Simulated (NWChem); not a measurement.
System: BH2OCl2F; SMILES of its parts ClB(Cl)F.O

Here is an NWChem input.

```
start job
memory heap 200 mb stack 900 mb global 1100 mb
geometry units angstroms noautoz
  B      0.211647     0.034637     0.183883
  F      1.019277    -0.003523     1.268706
  Cl    -0.655582     1.583440    -0.077990
  Cl    -0.763304    -1.489536    -0.079946
  O      1.332064    -0.081768    -1.066288
  H      1.209956    -0.975227    -1.430964
  H      2.213677    -0.045841    -0.661338
end
basis spherical
  * library 6-31g*
end
dft
  xc m06-2x
  iterations 150
  mulliken
end
task dft energy
```

The geometry was optimised at PBE0/def2-SVP.

Give the results of this calculation. (M06-2X/6-31G* (spherical d).) Quantities: energy (Ha); highest occupied level (eV); orbital gap (eV); dipole (D).


- energy (Ha) = -1121.51
- highest occupied level (eV) = -9.67
- orbital gap (eV) = 10.88
- dipole (D) = 5.35
